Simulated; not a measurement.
Reaction (ligand exchange at the Si–C bond): `CNC[SiH3]` + `N[SiH](N)O` → `N[SiH](O)N[SiH3]` + dimethylamine

Calculated with an electronic-structure code (gas phase, PBE0-D4/def2-TZVP geometries, no zero-point term in ΔE). CCSD(T)/CBS is the MP2 limit (def2-TZVPP, def2-QZVPP) plus CCSD(T) − MP2 in def2-TZVPP, frozen cores. Functionals use def2-TZVPP. Each species was taken in one conformer, which may not be the lowest.

CCSD(T)/CBS gives -15.6 kcal/mol.

(1) Another level gave -15.9 kcal/mol. Which?
A. PBE0-D4/def2-TZVPP
B. B2PLYP/def2-TZVPP
C. PBE/def2-TZVPP
D. BHLYP-D4/def2-TZVPP

(2) What do rigid-rotor, harmonic-oscillator terms from PBE0-D4/def2-TZVP frequencies (298.15 K, 1 bar) make of the CCSD(T)/CBS value? (Estimate.)

Largest T1 diagnostic among the species: 0.011.

Results:

(1) B. B2PLYP -15.9, PBE0-D4 -14.7, BHLYP-D4 -17.3, PBE -13.3 kcal/mol.

(2) The calculation gave: ΔZPE = +0.4 kcal/mol, ΔH = -15.2 kcal/mol, ΔS = 5 J/(mol·K), ΔG = -15.5 kcal/mol.

At CCSD(T), def2-SVP lies −0.8 kcal/mol from the extrapolated value and def2-TZVPP −0.2 kcal/mol. Leaving LDA and LC-ωPBE aside and taking each functional with its dispersion term where it has one, the values, not all of them listed here, spread over 3.6 kcal/mol, from BHLYP-D4 to PBE-D4.

CCSD(T)/CBS has its own doubt, a few kJ/mol and more with outer-core shells, so smaller differences from it don't rank the levels.

Wall times of runs on species here (10 to 13 atoms): PBE-D4/def2-TZVPP single point (4 runs), 1.8 to 3.4 s each; BHLYP-D4/def2-TZVPP single point (4 runs), 1.7 to 3.7 s each; MP2/def2-QZVPP single point (4 runs), 12 to 29 s each; PBE0-D4/def2-TZVP vibrational analysis (4 runs), 67 s to 2.7 min each. They ran on 2 to 4 threads of AMD EPYC 7B13 (where recorded). Some hosts were shared, so the times are rough. The program was a development build.
